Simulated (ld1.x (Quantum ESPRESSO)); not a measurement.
# Ba: RRKJ pseudisation with PBE, non-relativistic reference atom.

```
Element                 : Ba
Generator               : ld1.x (Quantum ESPRESSO) 7.5
Type                    : norm-conserving RRKJ (Kleinman–Bylander form)
Functional              : PBE
Relativity              : non-relativistic
Frozen core             : [Kr] 4d10
Valence charge          : 10
Reference configuration : 5s2 5p6 5d0 6s2 6p0
Partial waves           : 5s (bound): rc 3.00 bohr; 5d (bound, empty): rc 4.10 bohr; 5p (bound): rc 2.35 bohr
Local potential         : the p channel
Core correction         : a·sin(br)/r model core inside 1.35 bohr
```

Occupied shells without a wave of their own: 6s. They enter only through the test configuration that unscreens the potential, and ld1.x also counts them in the model core charge.

All-electron outer shells of the reference configuration (PBE, non-relativistic, ld1.x):

| shell | level (eV) | outermost node (bohr) | outermost maximum (bohr) |
| --- | --- | --- | --- |
| 4d | -93.42 | 0.32 | 0.70 |
| 5s | -31.40 | 0.83 | 1.53 |
| 5p | -18.95 | 0.87 | 1.69 |
| 6s | -3.13 | 2.05 | 4.32 |
| 5d | -2.61 | 0.99 | 2.37 |
| 6p | -1.36 | 2.38 | 5.40 |

Problem. Does the generator finish with these settings?

Solution. Yes, a potential is produced.

Problem. Estimate the cutoffs (Ry, on a coarse ladder) from which the occupation-weighted sum of valence levels, in a spherical-Bessel basis at the reference potential, stays within 10 and 1 mRy of its value at 400 Ry.

Solution. 21 Ry and 40 Ry.

Problem. What does a ghost test show?

Solution. No extra level below or beside the all-electron valence levels (s, d, p, f tested).

Problem. Which valence shell sets the plane-wave cutoff?

Solution. 5p: its level needs 21 Ry to come within 1 mRy, against 10 Ry for 5s.

Its largest configuration-test error is -2489 meV (5s2 5p6 5d0 6s0 6p0), which is poor. 1 of 7 tests not solved or not reliable. Not counted: 5s2 5p6 5d0 6s0 6p1 (solver errors, printed error -4.3 eV).

ld1.x takes every shell without a wave as core, so the model core holds the 6s electrons as well and exchange and correlation see them twice. This cancels in the reference configuration, but the file is broken for other ones, and its errors say nothing about a proper core correction.

The run behind this needed 1.1 s on one thread (processor not recorded).
